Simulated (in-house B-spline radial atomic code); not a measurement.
Configurations of the neptunium ion Np⁶⁺, with energies counted from [Rn] (5f5/2)1. Method: Dirac-Hartree-Fock, average of each configuration as written, Fermi nucleus of rms radius 5.74355 fm. Calculated with an all-electron radial atomic-structure program (B-spline basis). Energies include first-order Breit, QED and recoil terms.

Occupations are held fixed; configurations that lie above the ionisation limit could autoionise.

| configuration | E - E(ref) (eV) | highest orbital | its <r> (bohr) |
| --- | --- | --- | --- |
| [Xe] 4f14 5d10 (5f5/2)1 6s2 (6p1/2)2 (6p3/2)3 8s1 | 57.629 | 8s1/2 | 4.482 |
| [Rn] 9s1 | 59.182 | 9s1/2 | 6.634 |
| [Rn] (10p3/2)1 | 67.039 | 10p3/2 | 10.21 |
| [Rn] (10f7/2)1 | 71.329 | 10f7/2 | 14.08 |
| [Xe] 4f14 5d10 (5f7/2)1 (5g9/2)1 6s2 (6p1/2)1 (6p3/2)4 | 76.266 | 5g9/2 | 3.557 |
| [Xe] 4f14 (5d3/2)4 (5d5/2)5 (5f5/2)1 6s2 6p6 (6d3/2)1 | 121.7 | 6d3/2 | 1.968 |

(1) Order these further configurations by energy, lowest first.
A. [Rn] (8p3/2)1
B. [Xe] 4f14 (5d3/2)4 (5d5/2)5 (5f5/2)1 6s2 6p6 (7p1/2)1
C. [Xe] 4f14 (5d3/2)3 (5d5/2)6 (5f7/2)1 6s2 6p6 (6g9/2)1
D. [Xe] 4f14 (5d3/2)4 (5d5/2)5 (5f7/2)1 6s2 6p6 (9d3/2)1
E. [Xe] 4f14 (5d3/2)3 (5d5/2)6 (5f5/2)1 6s2 6p6 8s1

(2) How far above the reference does [Rn] (5f7/2)1 lie?

Results:

(1) A (53.144 eV), B (138.01 eV), E (164 eV), D (172.38 eV), C (177.05 eV).

(2) 1.1118 eV; its least bound orbital is 5f7/2 with <r> = 1.17 bohr.

Run times: 13 timed runs behind this took 1.4 to 1.8 s of wall time each (median 1.7 s), on one thread (processor not recorded).
